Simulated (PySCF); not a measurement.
Species: C4H5F3.
Z-matrix (Å and degrees, PBE0-D3(BJ)/def2-SVP geometry), rows numbered from 1:
```
C 
C   1  1.3319
C   2  1.4951  1  124.55
C   3  1.5093  2  113.04  1   124.46
F   4  1.3360  3  110.95  2   179.75
F   4  1.3395  3  111.41  2    60.14
F   4  1.3345  3  111.88  2   -60.11
H   1  1.0926  2  121.11  3   179.20
H   1  1.0948  2  121.65  3    -0.76
H   2  1.0960  1  119.62  3  -179.49
H   3  1.1028  2  110.76  1  -116.61
H   3  1.1000  2  111.46  1     3.26
```

Level of theory: PBE0-D3(BJ)/def2-SVP geometry optimisation, gas phase in PySCF.

Masses are those of the commonest isotopes; rigid-rotor values at the optimised geometry. The values belong to one conformer with, in the numbering `[CH2:1]=[CH:2][CH2:3][C:4]([F:5])([F:6])[F:7]`, C1–C2–C3–C4 124°.

Problem. Give the principal moments of inertia and the rotational constants in MHz.

Solution. Ia = 100.98, Ib = 305.14, Ic = 309.37 u·Å²; 505379 MHz·u·Å²/I gives A = 5005, B = 1656, C = 1634 MHz.

Problem. What kind of rotor is it?

Solution. A near-prolate asymmetric top; Ray's κ = -0.987.

Problem. What does the inertial defect say?

Solution. Not planar: Δ = Ic − Ia − Ib = -96.74 u·Å². For a rigid frame Δ = −2 Σ m c², so Σ m c² = 48.37 u·Å² lies off the ab plane: 4.75 from hydrogen and 43.62 from heavier atoms. The atom farthest from that plane is 1.79 Å away.

Problem. Give the coordinates in the principal-axis frame, origin at the centre of mass.

Solution. The sense of each axis is arbitrary; atoms in the order of the calculation.
```json
{"atom": "C1", "mass (u)": "12.000", "a (Å)": "-2.883", "b (Å)": "-0.255", "c (Å)": "-0.098"}
{"atom": "C2", "mass (u)": "12.000", "a (Å)": "-1.759", "b (Å)": "0.414", "c (Å)": "0.156"}
{"atom": "C3", "mass (u)": "12.000", "a (Å)": "-0.561", "b (Å)": "-0.168", "c (Å)": "0.836"}
{"atom": "C4", "mass (u)": "12.000", "a (Å)": "0.704", "b (Å)": "-0.030", "c (Å)": "0.024"}
{"atom": "F5", "mass (u)": "18.998", "a (Å)": "1.746", "b (Å)": "-0.557", "c (Å)": "0.672"}
{"atom": "F6", "mass (u)": "18.998", "a (Å)": "0.991", "b (Å)": "1.256", "c (Å)": "-0.218"}
{"atom": "F7", "mass (u)": "18.998", "a (Å)": "0.608", "b (Å)": "-0.647", "c (Å)": "-1.155"}
{"atom": "H8", "mass (u)": "1.008", "a (Å)": "-3.730", "b (Å)": "0.230", "c (Å)": "-0.587"}
{"atom": "H9", "mass (u)": "1.008", "a (Å)": "-2.998", "b (Å)": "-1.309", "c (Å)": "0.175"}
{"atom": "H10", "mass (u)": "1.008", "a (Å)": "-1.678", "b (Å)": "1.467", "c (Å)": "-0.135"}
{"atom": "H11", "mass (u)": "1.008", "a (Å)": "-0.368", "b (Å)": "0.344", "c (Å)": "1.793"}
{"atom": "H12", "mass (u)": "1.008", "a (Å)": "-0.701", "b (Å)": "-1.237", "c (Å)": "1.051"}
```

Problem. Where do the levels up to J = 4 lie, in cm⁻¹?

Solution. Above 0(0,0):
J = 1: 1(0,1) 0.1097, 1(1,1) 0.2214, 1(1,0) 0.2222
J = 2: 2(0,2) 0.3292, 2(1,2) 0.4402, 2(1,1) 0.4424, 2(2,1) 0.7775, 2(2,0) 0.7775
J = 3: 3(0,3) 0.6584, 3(1,3) 0.7682, 3(1,2) 0.7728, 3(2,2) 1.1067, 3(2,1) 1.1068, 3(3,1) 1.6671, 3(3,0) 1.6671
J = 4: 4(0,4) 1.0973, 4(1,4) 1.2057, 4(1,3) 1.2132, 4(2,3) 1.5457, 4(2,2) 1.5457, 4(3,2) 2.1061, 4(3,1) 2.1061, 4(4,1) 2.8907, 4(4,0) 2.8907
The levels of one J sum to (2J + 1)J(J + 1)(A + B + C)/3.

Problem. Which types of transition are allowed, and where do some lines up to J = 3 fall?

Solution. The dipole components are |μa| = 1.75 D, |μb| = 0.17 D, |μc| = 1.08 D. The squared components, which scale the intensities, stand as 1.00 : 0.01 : 0.38 (a : b : c). Some lines, for components of 0.1 D or more:

```tsv
type	branch	J(Ka,Kc)	MHz	lower level (cm⁻¹)
c	Q	3(1,3) ← 3(0,3)	3293	0.658
c	Q	1(1,1) ← 1(0,1)	3349	0.110
b	Q	2(1,1) ← 2(0,2)	3394	0.329
b	R	3(0,3) ← 2(1,2)	6543	0.440
a	R	2(1,2) ← 1(1,1)	6557	0.221
a	R	2(0,2) ← 1(0,1)	6580	0.110
a	R	3(0,3) ← 2(0,2)	9869	0.329
a	R	3(2,1) ← 2(2,0)	9870	0.778
a	R	3(1,2) ← 2(1,1)	9903	0.442
c	Q	3(2,2) ← 3(1,2)	10012	0.773
b	Q	3(2,1) ← 3(1,2)	10013	0.773
b	Q	2(2,1) ← 2(1,2)	10114	0.440
b	Q	3(2,2) ← 3(1,3)	10148	0.768
c	R	2(2,0) ← 1(1,0)	16649	0.222
b	R	2(2,0) ← 1(1,1)	16671	0.221
b	R	3(2,2) ← 2(1,1)	19916	0.442
c	R	3(2,1) ← 2(1,1)	19916	0.442
c	R	3(2,2) ← 2(1,2)	19984	0.440
b	R	3(2,1) ← 2(1,2)	19984	0.440
c	R	3(3,0) ← 2(2,0)	26670	0.778
```

Stationary, but not proved a minimum. Zero-point vibration and centrifugal distortion are left out.

The PBE0-D3(BJ)/def2-SVP geometry optimisation behind this (12 atoms in its input) took 44 s (wall time) on one thread of Arm Neoverse V2, with a peak memory of 0.52 GiB. The host was shared, so the time is rough.
